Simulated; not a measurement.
Isolated molecules relaxed with PBE0-D4/def2-TZVP; ΔE leaves out vibrations. CCSD(T)/CBS adds triple-zeta CCSD(T) − MP2 to the extrapolated MP2 energy (def2 sets, frozen cores). This one scheme is used for every species. DFT in def2-TZVPP. B3LYP here is the variant with VWN-RPA as its local correlation; programs differ in this. HSE06 is defined as in plane-wave codes. For Br outer-core shells are correlated without core-valence functions, which leaves a few kJ/mol of doubt a bond. Scalar relativity is left out up to krypton. Each species was taken in one conformer, which may not be the lowest.

Reaction (formal hydrolysis of the Al–Br bond): `C[O][Al]([SH])[Br]` + H₂O → `C[O][Al]([OH])[SH]` + HBr

| level | ΔE (kJ/mol) |
| --- | --- |
| LDA (SPW92) | 30.7 |
| r2SCAN-D4 | 33.5 |
| BHLYP-D4 | 35.1 |
| ωB97X-V | 33.3 |
| B3LYP | 27.2 |
| HSE06 | 38.8 |
| MP2/def2-SVP | 34.9 |
| SCS-MP2/def2-TZVPP | 32.2 |

Q: What does CCSD(T)/CBS give? (Best estimate.)

A: the program gave: +38.2 kJ/mol. The listed levels differ from it by -7.5, -4.7, -3.1, -4.9, -11.0, 0.6, -3.3, -6.0 kJ/mol.

Largest T1 diagnostic among the species: 0.012.

From r2SCAN to r2SCAN0 (25 % exact exchange), in def2-TZVPP and without D4, ΔE moves by +3.4 kJ/mol. Leaving LDA and LC-ωPBE aside and taking each functional with its dispersion term where it has one, the values, not all of them listed here, spread over 14.0 kJ/mol, from CAM-B3LYP-D4 to HSE06-D4. LDA lies −3.7 kJ/mol from PBE without D4.

CCSD(T)/CBS has its own doubt, a few kJ/mol and more with outer-core shells, so smaller differences from it don't rank the levels.

Wall times of runs on species here (2 to 10 atoms): LC-wPBE/def2-TZVPP single point (2 runs), 0.55 to 2.5 s each on 2 to 4 threads; CCSD(T)/def2-SVP single point (4 runs), 0.15 to 6.5 s each on 2 to 4 threads; HSE06-D4/def2-TZVPP single point, 3.6 s on 4 threads; PBE0-D4/def2-TZVP vibrational analysis (4 runs), 0.8 s to 2.3 min each on 2 to 4 threads. They ran on AMD EPYC 7R13 or Arm Neoverse V1 (where recorded). Some hosts were shared with other jobs. The program was a development build.
